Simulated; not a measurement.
Values are calculated unless marked as measured or tabulated.
All-electron atom: Am80+ in [Ne] 3s2 3p3.

Code: a radial shooting solver on a logarithmic mesh with Libxc functionals. Model: Dirac Kohn-Sham, LB94 model potential, spin-unpolarised, spherical densities, finite nucleus; open shells fill j = l - 1/2 first; Fermi nuclear charge, rms radius 5.9048 fm.

Energy parts (hartree):
part                   energy
kinetic            29036.9638
electron-nucleus  -52400.1777
Hartree             1702.5076
(The LB94 potential has no energy functional, so no total or exchange-correlation energy is given.)

Orbitals (lengths in bohr, moments of r in powers of bohr; <r^-3> diverges for s and p1/2):
orbital  occ.  eigenvalue (hartree)      <r>       <r^4>  <r^-3>  <1/r>  small-component weight
1s1/2       2             -4893.543  0.01300   1.640e-07       -  130.0                1.37e-01
2s1/2       2             -1145.531  0.05322  0.00002087       -  33.44                3.31e-02
2p1/2       2             -1120.209  0.04281  0.00001170       -  33.43                3.33e-02
2p3/2       4             -950.6231  0.05316  0.00002289   40910  23.95                2.80e-02
3s1/2       2             -459.8656   0.1314   0.0005888       -  13.03                1.30e-02
3p1/2       2             -450.5702   0.1220   0.0004758       -  12.98                1.29e-02
3p3/2       1             -404.4888   0.1378   0.0007386   12230  10.34                1.15e-02

The highest occupied level is 3p3/2 at -11006.7 eV. Summed over all electrons, <r^2> = 0.1224 bohr^2, which gives a Langevin (diamagnetic) susceptibility term of -0.097 x 10^-6 cm^3/mol. For comparison, the ionisation energy in NIST's Atomic Spectra Database is 11000 eV (theoretical). In exact Kohn-Sham theory the highest level is minus the ionisation energy; the functional's error, spin-orbit coupling or QED terms that a run lacks, the filling of open shells and the uncertainty of a tabulated value can all part the two. The density falls to 0.001 e/bohr^3 at r = 0.42 bohr.

Beside tabulated values, note that spin-unpolarised runs miss the spin-polarisation part of the exchange energy of open shells.

Cost: the calculation behind this took 0.04 s of wall time on one thread (processor not recorded).
